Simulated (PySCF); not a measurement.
Ligand series L-Au-X. Gas-phase values, no solvent. One relaxed conformer stands for each flexible species; it need not be the lowest. Multiplicities are imposed; where one is given, others were not computed.

Computed with B3LYP-D3(BJ)/def2-TZVP // PBE-D3(BJ)/def2-SVP (PySCF). All candidates: neutral, multiplicity 1. B3LYP has the VWN-RPA correlation part, as in Gaussian. 

```
Quantity          Value
-------------  --------
HOMO–LUMO gap   5.08 eV
LUMO           -2.40 eV
HOMO           -7.48 eV
```

### Question
Say which member has these values.
A. [Au(CNH)(OH)]
B. [Au(CO)(OH)]
C. [Au(CNH)(CH3)]
D. [Au(H2O)(CH3)]

### Answer
B, [Au(CO)(OH)]. The others give [Au(CNH)(CH3)]: 5.25 eV, -1.33 eV, -6.59 eV; [Au(H2O)(CH3)]: 5.23 eV, -1.12 eV, -6.35 eV; [Au(CNH)(OH)]: 5.21 eV, -1.48 eV, -6.70 eV
